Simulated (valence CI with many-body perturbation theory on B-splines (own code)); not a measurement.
# Bh IV: calculated level list

Computed by valence CI with perturbative core correlation (CI+MBPT): four valence electrons over a frozen Dirac-Fock core [Rn] 5f14, a basis of 7 s, 7 p, 8 d, 6 f, 4 g, 1 h functions for each j, with the one-electron correlation potential Σ1 (screened to all orders), the two-electron term Σ2, the three-electron term Σ3, Breit, model QED; selected single and double excitations, second order for the rest (own B-spline code, finite nucleus).

No measured levels were compared; by estimate terms of the open shell hold to 2 to 4 % of their energy, and close levels can change places; different configurations can be misplaced against each other by 1,000 to 8,000 cm⁻¹. Among the levels kept, up to 340 cm⁻¹ of a level comes from second order outside the variational space, and about a tenth of that is noise between levels of different J, which matters for small intervals.

Levels 181 to 209 of 209, with energies above the lowest level, (6d3/2^4) J=0. "Leading %" is the weight of the configuration and term that name the level; weights of strongly mixed levels are sums over their largest components and can fall short. In the jj column 3d3/2^4 stands for four electrons in 3d with j = 3/2. Lifetimes count E1, E2, E3, M1 and M2 decay at the calculated energies, and are blank where another channel may lead or the interval is too uncertain; long ones can be off by a factor of two.

| No. | Configuration | Term | J | E (cm⁻¹) | Leading % | Second component | Lifetime | g | Leading jj |
| --- | --- | --- | --- | --- | --- | --- | --- | --- | --- |
| 181 | 6d3.7p | 5F° | 4 | 134204 | 18 | 17 % 6d3.7p 3G° | 343 ps | 1.122 | 6d3/2 6d5/2^2 7p3/2 (74 %) |
| 182 | 6d3.7p | 1H° | 5 | 134555 | 30 | 14 % 6d3.7p 3H° | 407 ps | 1.124 | 6d3/2 6d5/2^2 7p3/2 (71 %) |
| 183 | 6d3.7p | 1D° | 2 | 134587 | 11 | 7 % 6d3.7p 3D° | 636 ps | 1.122 | 6d3/2 6d5/2^2 7p3/2 (41 %) |
| 184 | 6d2.7s.7p | 5P° | 2 | 135769 | 22 | 13 % 6d2.7s.7p 5S° | 448 ps | 1.340 | 6d3/2 6d5/2 7s 7p3/2 (33 %) |
| 185 | 6d2.7s.7p | 5D° | 3 | 136189 | 11 | 9 % 6d2.7s.7p 1F° | 321 ps | 1.126 | 6d3/2 6d5/2 7s 7p3/2 (46 %) |
| 186 | 6d3.7p | 3P° | 0 | 136205 | 53 | 12 % 6d2.7s.7p 3P° | 352 ps |  | 6d3/2 6d5/2^2 7p3/2 (50 %) |
| 187 | 6d2.7s.7p | 5P° | 1 | 136212 | 12 | 10 % 6d3.7p 3D° | 342 ps | 1.244 | 6d3/2 6d5/2 7s 7p3/2 (26 %) |
| 188 | 6d3.7p | 5G° | 6 | 136278 | 44 | 27 % 6d3.7p 3I° | 406 ps | 1.170 | 6d3/2 6d5/2^2 7p3/2 (70 %) |
| 189 | 6d2.7s.7p | 1G° | 4 | 136634 | 18 | 11 % 6d2.7s.7p 5F° | 331 ps | 1.181 | 6d3/2 6d5/2^2 7p3/2 (36 %) |
| 190 | 6d2.7s.7p | 3D° | 1 | 136834 | 23 | 9 % 6d3.7p 1P° | 171 ps | 0.817 | 6d3/2^2 7s 7p3/2 (23 %) |
| 191 | 6d3.7p | 5P° | 3 | 136966 | 15 | 12 % 6d2.7s.7p 3F° | 496 ps | 1.159 | 6d3/2 6d5/2^2 7p3/2 (19 %) |
| 192 | 6d3.7p | 5D° | 4 | 137206 | 42 | 10 % 6d2.7s.7p 5D° | 497 ps | 1.360 | 6d3/2^2 6d5/2 7p3/2 (35 %) |
| 193 | 6d3.7p | 3P° | 2 | 137212 | 23 | 7 % 6d3.7p 3F° | 354 ps | 1.333 | 6d3/2 6d5/2^2 7p3/2 (28 %) |
| 194 | 6d3.7p | 3F° | 2 | 137487 | 26 | 14 % 6d3.7p 1D° | 353 ps | 1.068 | 6d3/2 6d5/2^2 7p1/2 (25 %) |
| 195 | 6d3.7p | 5P° | 3 | 137620 | 12 | 10 % 6d2.7s.7p 3D° | 325 ps | 1.209 | 6d3/2 6d5/2^2 7p3/2 (31 %) |
| 196 | 6d3.7p | 3D° | 1 | 137873 | 31 | 12 % 6d2.7s.7p 3D° | 379 ps | 0.901 | 6d3/2 6d5/2^2 7p3/2 (36 %) |
| 197 | 6d3.7p | 3G° | 5 | 138445 | 39 | 20 % 6d3.7p 5F° | 254 ps | 1.176 | 6d3/2 6d5/2^2 7p3/2 (80 %) |
| 198 | 6d2.7s.7p | 5G° | 6 | 138656 | 73 | 17 % 6d2.7s.7p 3H° | 3.86 ns | 1.286 | 6d3/2 6d5/2 7s 7p3/2 (57 %) |
| 199 | 6d3.7p | 3D° | 1 | 138692 | 14 | 12 % 6d3.7p 3S° | 377 ps | 1.325 | 6d3/2 6d5/2 7s 7p3/2 (30 %) |
| 200 | 6d2.7s.7p | 3F° | 2 | 139088 | 20 | 12 % 6d3.7p 5S° | 216 ps | 1.110 | 6d3/2 6d5/2^2 7p3/2 (35 %) |
| 201 | 6d3.7p | 3D° | 3 | 140027 | 26 | 15 % 6d3.7p 5D° | 302 ps | 1.218 | 6d3/2 6d5/2^2 7p3/2 (38 %) |
| 202 | 6d3.7p | 5S° | 2 | 140087 | 13 | 10 % 6d2.7s.7p 1D° | 287 ps | 1.249 | 6d3/2 6d5/2^2 7p3/2 (31 %) |
| 203 | 6d2.7s.7p | 5D° | 4 | 140267 | 20 | 9 % 6d3.7p 3F° | 293 ps | 1.219 | 6d3/2 6d5/2 7s 7p3/2 (48 %) |
| 204 | 6d2.7s.7p | 3P° | 0 | 140510 | 22 | 15 % 6d.7s2.7p 3P° | 4.81 ns |  | 6d5/2^3 7p3/2 (19 %) |
| 205 | 6d2.7s.7p | 5D° | 3 | 140695 | 25 | 15 % 6d2.7s.7p 5P° | 429 ps | 1.376 | 6d3/2 6d5/2 7s 7p3/2 (55 %) |
| 206 | 6d3.7p | 3G° | 3 | 141242 | 25 | 13 % 6d2.7s.7p 3D° | 205 ps | 1.119 | 6d3/2 6d5/2^2 7p3/2 (28 %) |
| 207 | 6d3.7p | 1G° | 4 | 142109 | 20 | 13 % 6d3.7p 3G° | 477 ps | 1.110 | 6d3/2 6d5/2^2 7p3/2 (53 %) |
| 208 | 6d3.7p | 3D° | 1 | 142402 | 30 | 8 % 6d2.7s.7p 3D° | 240 ps | 1.028 | 6d3/2 6d5/2^2 7p3/2 (25 %) |
| 209 | 6d3.7p | 3F° | 2 | 142402 | 15 | 12 % 6d2.7s.7p 3F° | 227 ps | 1.018 | 6d3/2 6d5/2^2 7p3/2 (30 %) |

Where two levels of one J and parity lie close, their mixing, g and order are uncertain.

Cost: the run behind this took 5.8 min of wall time on one thread of Intel Xeon Platinum 8488C (Sapphire Rapids). The host was shared with other jobs.
